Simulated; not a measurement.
All-electron atom: the cerium ion Ce+ in [Kr] 4d10 4f1 5s1.75 5p6 5d2.25 (fractional occupations, a model configuration).

All-electron calculation, scalar-relativistic Kohn-Sham, LDA (Slater exchange, Perdew-Wang correlation), spin-polarised, spherical densities, point nucleus; open shells are filled with parallel spins first (spin-orbit coupling, left out, can overturn this in heavy ions). Program: a radial shooting solver on a logarithmic mesh with Libxc functionals.

Energy parts (hartree):
| part | energy |
|---|---|
| total | -8853.3427 |
| kinetic | 9381.7709 |
| electron-nucleus | -21442.5451 |
| Hartree | 3409.9782 |
| exchange-correlation | -202.5467 |

Orbitals (lengths in bohr, moments of r in powers of bohr):
| orbital | occ. | eigenvalue (hartree) | <r^4> |
|---|---|---|---|
| 1s up | 1 | -1478.601 | 1.780e-06 |
| 1s down | 1 | -1478.600 | 1.780e-06 |
| 2s up | 1 | -236.9311 | 0.0002937 |
| 2s down | 1 | -236.9280 | 0.0002937 |
| 2p up | 3 | -212.3190 | 0.0002148 |
| 2p down | 3 | -212.3165 | 0.0002148 |
| 3s up | 1 | -51.14426 | 0.01197 |
| 3s down | 1 | -51.13237 | 0.01197 |
| 3p up | 3 | -43.31609 | 0.01250 |
| 3p down | 3 | -43.30420 | 0.01249 |
| 3d up | 5 | -32.16566 | 0.01037 |
| 3d down | 5 | -32.15532 | 0.01036 |
| 4s up | 1 | -10.48706 | 0.3064 |
| 4s down | 1 | -10.45549 | 0.3062 |
| 4p up | 3 | -7.92936 | 0.4023 |
| 4p down | 3 | -7.89749 | 0.4017 |
| 4d up | 5 | -4.24715 | 0.6737 |
| 4d down | 5 | -4.21416 | 0.6711 |
| 5s up | 1 | -1.68303 | 9.856 |
| 5s down | 0.75 | -1.63594 | 9.785 |
| 5p up | 3 | -1.04383 | 19.10 |
| 5p down | 3 | -0.99435 | 19.04 |
| 4f up | 1 | -0.39435 | 7.427 |
| 4f down | 0 | -0.35539 | 7.253 |
| 6s up | 0 | -0.30568 | 448.7 |
| 5d up | 2.25 | -0.29951 | 143.4 |
| 6s down | 0 | -0.26977 | 542.4 |
| 5d down | 0 | -0.25175 | 175.6 |
| 6p up | 0 | -0.19069 | 1126 |
| 6p down | 0 | -0.16676 | 1483 |

The highest occupied level is 5d up at -8.150 eV. The configuration is held as typed, so some empty levels lie below it. Spin moment in Bohr magnetons: 3.5.

Timing: the run behind this took 0.36 s (wall time) on one thread (processor not recorded).
